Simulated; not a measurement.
Results of a calculation; reference values are marked as such.
All-electron atom: I26+ in [Ar] 3d9.

Level of theory: Dirac Kohn-Sham, PBE, spin-unpolarised, spherical densities, finite nucleus; open shells fill j = l - 1/2 first; Fermi nuclear charge, rms radius 4.75 fm (a radial shooting solver on a logarithmic mesh with Libxc functionals).

Energy parts (hartree):
part                        energy
total                  -6769.03570
kinetic                 7190.72342
electron-nucleus      -15500.57242
Hartree                 1691.90685
exchange-correlation    -151.09355

Orbitals (lengths in bohr, moments of r in powers of bohr):
orbital  occ.  eigenvalue (hartree)      <r>  small-component weight
1s1/2       2             -1244.934  0.02722                3.81e-02
2s1/2       2             -219.9430   0.1165                8.19e-03
2p1/2       2             -208.5915  0.09819                8.21e-03
2p3/2       4             -197.5525   0.1038                7.80e-03
3s1/2       2             -68.15120   0.3063                2.55e-03
3p1/2       2             -63.50601   0.2953                2.50e-03
3p3/2       4             -61.29836   0.3057                2.39e-03
3d3/2       4             -53.29437   0.2739                2.27e-03
3d5/2       5             -52.81520   0.2771                2.24e-03

The highest occupied level is 3d5/2 at -1437.2 eV. For comparison, the ionisation energy in NIST's Atomic Spectra Database is 1472 eV (theoretical). In exact Kohn-Sham theory the highest level is minus the ionisation energy, but local and semilocal functionals leave it too shallow, through self-interaction and a potential that decays too fast; potentials with the right tail come closer. The density falls to 0.001 e/bohr^3 at r = 0.97 bohr. The electron density at the nucleus is 2.482e+05 e/bohr^3. Summed over all electrons, <r^2> = 1.761 bohr^2, which gives a Langevin (diamagnetic) susceptibility term of -1.39 x 10^-6 cm^3/mol.

Beside tabulated values, note that spin-unpolarised runs miss the spin-polarisation part of the exchange energy of open shells.

The calculation behind this needed 0.08 s (wall time) on one thread (processor not recorded).
